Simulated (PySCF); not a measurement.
C₆H₁₆N, charge +1, singlet, geometry from GFN2-xTB. Base run: M062X/STO-3G run with PySCF.

Input for PySCF:
```python
from pyscf import gto, scf, dft

mol = gto.M(
    atom='''
C     0.079666    2.539458   -0.623977
C     0.723640    1.163841   -0.647838
N     0.044079    0.220196    0.288025
C     0.973082   -0.825813    0.815530
C     1.537329   -1.748276   -0.250973
C    -1.203839   -0.337405   -0.305066
C    -2.097264   -0.999560    0.729529
H    -0.952055    2.520975   -0.964470
H     0.114293    2.972000    0.373886
H     0.629815    3.199799   -1.288421
H     0.689082    0.739934   -1.652066
H     1.768026    1.252526   -0.343486
H    -0.249098    0.776986    1.100143
H     0.433760   -1.410088    1.562081
H     1.790760   -0.307072    1.320892
H     2.070344   -1.201219   -1.022828
H     0.769290   -2.361335   -0.712810
H     2.245857   -2.421608    0.223903
H    -1.744551    0.488961   -0.768491
H    -0.926282   -1.044347   -1.086790
H    -1.668091   -1.916545    1.122555
H    -3.042600   -1.259077    0.261105
H    -2.312795   -0.324733    1.555395
''',
    basis='sto-3g',
    charge=1,
    spin=0,
    verbose=4,
)

mf = dft.RKS(mol)
mf.xc = 'm062x'
mf.kernel()
```

Each row names what was changed in the base input (with any setting that the change needs).

```
change                                                                                                                  ΔE vs base (mEh)  fitting functions
----------------------------------------------------------------------------------------------------------------------  ----------------  -----------------
base                                                                                                                               0.000                  -
auxbasis = def2-universal-jfit                                                                                                    -0.665                519
auxbasis = cc-pvqz-jkfit                                                                                                          -0.115               1558
auxbasis = def2-tzvp-ri                                                                                                           -1.206                772
auxbasis = def2-universal-jkfit                                                                                                   -1.508                815
auxbasis = cc-pvtz-ri                                                                                                             -1.365               1047
exchange = seminumerical (SGX) (with mf = sgx.sgx_fit(mf, auxbasis='def2-universal-jfit'); with mf.with_df.dfj = True)            -3.269                519
auxbasis = even-tempered beta=3.0                                                                                                -19.305                279
auxbasis = autoaux                                                                                                               -10.290                574
only_dfj = on; auxbasis = def2-universal-jfit                                                                                     -3.235                519
```

A fitting set is made for a task (jfit for Coulomb, jkfit for Coulomb and exchange, ri for correlation) and for a family of orbital bases.
